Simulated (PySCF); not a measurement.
Match the calculated data to a structure.

All candidates are C7H7FO2.

* Dipole: 5.18 D [PBE0/pcSseg-1]
* 13C NMR: chemical shifts (computed TMS as zero) by class: 164.9 (1 C), 157.0 (1 C), 151.5 (1 C), 140.9 (1 C), 120.2 (1 C), 16.8 (1 C), 15.2 (1 C) ppm [GIAO PBE0/pcSseg-1]
* 1H NMR: chemical shifts (computed TMS as zero) by class: 6.37 (1 H), 2.59 (3 H), 2.47 (3 H) ppm [GIAO PBE0/pcSseg-1]
* Rotational structure: rotational constants A, B, C: 2.109, 1.099, 0.729 GHz [GFN2-xTB]
* NMR, other nuclei: isotropic shieldings of nuclei other than C and H, by class: -74 (1 O), 25 (1 O), 148 (1 F) ppm [GIAO PBE0/pcSseg-1]

Gas-phase values; electronic properties from PySCF, density fitting. Levels stand in brackets. One conformer (not necessarily the lowest) at the GFN2-xTB geometry, without solvent, vibrations or thermal averaging. GFN2-xTB frequencies show an imaginary mode (61i cm⁻¹), so this geometry is no minimum at that level. NMR values are class means; diastereotopic atoms form classes of their own.

**Question.** Which candidate is it?
A. `Cc1cc(C(=O)F)oc1C`
B. `C=C[C@@H]1OC(=O)C(C)=C1F`
C. `Cc1cc(C)c(C(=O)F)o1`
D. `C=CCc1coc(F)c1O`

**Answer.** C. It is `Cc1cc(C)c(C(=O)F)o1`. Numbering: `[CH3:1][c:2]1[cH:3][c:4]([CH3:5])[c:6]([C:7](=[O:8])[F:9])[o:10]1`. Its formula, C7H7FO2, gives 4 degrees of unsaturation: 1 ring and 3 π bonds in the structure found (Kekulé form). 7 carbons fall into 7 classes; from least to most shielded: substituted aromatic carbon [C2] (164.9 ppm), acyl halide carbon [C7] (157.0 ppm), substituted aromatic carbon [C4] (151.5 ppm), substituted aromatic carbon [C6] (140.9 ppm), aromatic CH carbon [C3] (120.2 ppm), benzylic-type carbon [C1] (16.8 ppm), benzylic-type carbon [C5] (15.2 ppm). Hydrogen classes from least to most shielded: 1 H on an aromatic CH carbon, C3 (6.37 ppm), 3 H on a benzylic-type carbon, C5 (2.59 ppm, a mean of values up to 0.6 ppm apart in this geometry), 3 H on a benzylic-type carbon, C1 (2.47 ppm). The other shieldings belong to: -74 ppm, carbonyl oxygen [O8]; 25 ppm, furan-type oxygen [O10]; 148 ppm, acyl fluorine [F9]. The optimised geometry has point group Cs and is an asymmetric top.

The others, at the same levels:
- `Cc1cc(C(=O)F)oc1C` fails: its computed 13C shifts are 164.7 (1 C), 155.6 (1 C), 143.1 (1 C), 136.1 (1 C), 125.7 (1 C), 14.4 (1 C), 11.9 (1 C) ppm, 1H shifts are 7.45 (1 H), 2.49 (3 H), 2.25 (3 H) ppm and rotational constant A is 2.750 GHz (against 2.109 GHz).
- `C=CCc1coc(F)c1O` fails: its computed 13C shifts are 154.8 (1 C), 148.2 (1 C), 131.8 (1 C), 125.6 (1 C), 125.2 (1 C), 118.7 (1 C), 31.8 (1 C) ppm, 1H shifts are 6.70 (1 H), 6.27 (1 H), 5.37 (1 H), 5.18 (1 H), 3.45 (1 H), 3.30 (2 H) ppm and rotational constant A is 2.794 GHz (against 2.109 GHz).
- `C=C[C@@H]1OC(=O)C(C)=C1F` fails: its computed 13C shifts are 185.8 (1 C), 174.4 (1 C), 143.3 (1 C), 128.6 (1 C), 113.9 (1 C), 82.9 (1 C), 9.1 (1 C) ppm, 1H shifts are 5.82 (1 H), 5.82 (1 H), 5.74 (1 H), 5.08 (1 H), 1.97 (3 H) ppm and smallest rotational constant is 0.774 GHz (against 0.729 GHz).

Each candidate is one conformer, not necessarily the lowest. Dipoles, sizes and rotational constants follow the conformer. The torsions of the flexible species, by atom-mapped SMILES:
- `[CH3:1][c:2]1[cH:3][c:4]([CH3:5])[c:6]([C:7](=[O:8])[F:9])[o:10]1`: C4–C6–C7–O8 0°
- `[CH3:1][c:2]1[cH:3][c:4]([C:5](=[O:6])[F:7])[o:8][c:9]1[CH3:10]`: C3–C4–C5–O6 180°
- `[CH2:1]=[CH:2][CH2:3][c:4]1[cH:5][o:6][c:7]([F:8])[c:9]1[OH:10]`: C1–C2–C3–C4 -119°, C2–C3–C4–C5 80°, H–O10–C9–C7 1°
- `[CH2:1]=[CH:2][C@@H:3]1[O:4][C:5](=[O:6])[C:7]([CH3:8])=[C:9]1[F:10]`: C1–C2–C3–O4 -137°

Run times: 4 timed runs behind this (PBE0/pcSseg-1 NMR shielding; inputs of 17 atoms) needed 33 s to 1.8 min of wall time each, on one thread of Intel Xeon Platinum 8581C (where recorded). Some hosts were shared, so the times are rough.
